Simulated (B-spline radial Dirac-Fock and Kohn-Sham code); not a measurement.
Photoemission from Th⁴⁺ at 4640 eV, detector at θ = 54.7°, φ = 180°

System: Th⁴⁺ in the configuration [Xe] 4f14 5d10 6s2 6p6. The computed values come from a radial B-spline solver: Dirac-Hartree-Slater photoionisation with a Latter tail; cross sections with all multipoles, angular parameters from the dipole term and its interference with E2. Thresholds are orbital energies of the model. For linearly polarised light dσ/dΩ = σ/(4π) [1 + β P₂(cos θ) + (δ + γ cos²θ) sin θ cos φ], with θ from the polarisation vector and φ the angle between the beam and the projection of the electron momentum on the plane normal to the polarisation. The dipole factor is 1 + βP₂ and the non-dipole term is the rest of the bracket. Open shells are filled statistically over j.

```csv
subshell,threshold (eV),σ (kb),β,γ,δ,dipole factor,non-dipole term,dσ/dΩ (kb/sr)
3p3/2,4071.5,61.3,1.04,0.36,0.089,1.001,-0.171,4.05
3d3/2,3537.7,94.8,0.91,-0.29,0.015,1.001,+0.068,8.06
3d5/2,3373.4,128,1.06,-0.23,0.020,1.001,+0.046,10.7
4s,1346.3,5.77,1.81,0.42,-0.004,1.002,-0.113,0.408
4p1/2,1198.1,7.46,1.67,0.07,-0.009,1.001,-0.012,0.588
4p3/2,991.4,16.6,1.67,-0.05,0.005,1.001,+0.009,1.34
4d3/2,750.1,16.5,1.39,0.19,0.052,1.001,-0.096,1.19
4d5/2,711.5,22.3,1.36,0.27,0.048,1.001,-0.114,1.58
4f5/2,393.5,6.52,1.02,0.85,0.190,1.001,-0.388,0.318
4f7/2,383.5,8.03,0.99,0.88,0.193,1.001,-0.396,0.386
5s,330.0,1.58,1.82,0.25,-0.004,1.002,-0.066,0.117
5p1/2,272.6,1.85,1.72,0.01,-0.010,1.002,+0.006,0.148
5p3/2,224.3,3.90,1.72,-0.05,0.006,1.002,+0.010,0.314
5d3/2,139.0,3.02,1.44,0.27,0.051,1.001,-0.116,0.213
5d5/2,131.8,4.05,1.38,0.35,0.047,1.001,-0.133,0.279
6s,84.55,0.347,1.83,0.22,-0.004,1.002,-0.057,0.0261
6p1/2,67.08,0.360,1.73,0.00,-0.010,1.002,+0.007,0.0289
6p3/2,57.92,0.734,1.73,-0.05,0.006,1.002,+0.009,0.0590
```
